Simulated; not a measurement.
`F/C(Cl)=C\C(F)F` + H₂ → `C=C(F)Cl` + `FCF` at 500 K and 1 bar (hydrogenolysis of a C–C bond).

Calculated with an electronic-structure code (gas phase, PBE0-D4/def2-TZVP geometries, no zero-point term in ΔE). CCSD(T)/CBS is the MP2 limit (def2-TZVPP, def2-QZVPP) plus CCSD(T) − MP2 in def2-TZVPP, frozen cores. This one scheme is used for every species. Each species was taken in one conformer, which may not be the lowest.

```tsv
species	CCSD(T)/CBS energy (Eh)	H − E (kJ/mol)	S (J/(mol·K))
`F/C(Cl)=C\C(F)F`	-874.47324	173.4	416.5
H₂	-1.17544	41.0	145.5
`C=C(F)Cl`	-636.83922	120.5	319.6
`FCF`	-238.82660	107.3	272.2
```

H − E and S are ideal-gas, rigid-rotor, harmonic terms from PBE0-D4/def2-TZVP, for one conformer and one mirror image of each species. For small species the MP2-based limit differs from directly extrapolated CCSD(T) by up to some mEh (0.8 for H₂); such offsets cancel only in part. 1 Eh = 2625.50 kJ/mol, R = 8.31446 J/(mol·K).

Task: By hand: ΔE, ΔH, ΔS and ΔG.

Result: ΔE = (-636.83922) + (-238.82660) − (-874.47324) − (-1.17544) = -0.01714 Eh = -45.0 kJ/mol. Δ(H − E) = 120.5 + 107.3 − 173.4 − 41.0 = 13.4, so ΔH = -31.6 kJ/mol. ΔS = 319.6 + 272.2 − 416.5 − 145.5 = 29.8 J/(mol·K). ΔG = -31.6 − 500 × (29.8)/1000 = -46.5 kJ/mol.

Task: By hand: the equilibrium constant, and the temperature at which ΔG would vanish if ΔH and ΔS stayed fixed.

Result: log₁₀ K = −ΔG/(RT ln 10) = 4.9. ΔH and −TΔS have one sign here, so there is no such temperature.

TΔS isn't small against ΔH here. A doubt of 5 kJ/mol in ΔE shifts log₁₀ K by 0.5 here. Other conformers and mirror images would add mixing entropy, several J/(mol·K) or more a flexible species. Modes under 60 cm⁻¹, often nearly free rotors, make the harmonic entropy too high. These are equilibria of isolated gas molecules and say nothing of rates. Largest T1 diagnostic: 0.012 (customary marks: 0.02 for closed shells, 0.045 for open ones).

Wall times of runs on species here (2 to 9 atoms): PBE0-D4/def2-TZVPP single point (4 runs), 0.05 to 3.7 s each on 2 to 4 threads; CCSD(T)/def2-QZVPP single point (2 runs), 0.15 to 17 s each on 2 threads; CCSD(T)/def2-TZVPP single point (4 runs), 0.1 s to 5.4 min each on 2 to 4 threads; PBE0-D4/def2-TZVP relaxation (4 runs), 0.15 to 31 s each on 2 to 4 threads; MP2/def2-QZVPP single point (2 runs), 21 to 22 s each on 2 to 4 threads; PBE0-D4/def2-TZVP vibrational analysis (4 runs), 0.15 s to 2.5 min each on 2 to 4 threads. The processor wasn't recorded. The program was a development build.
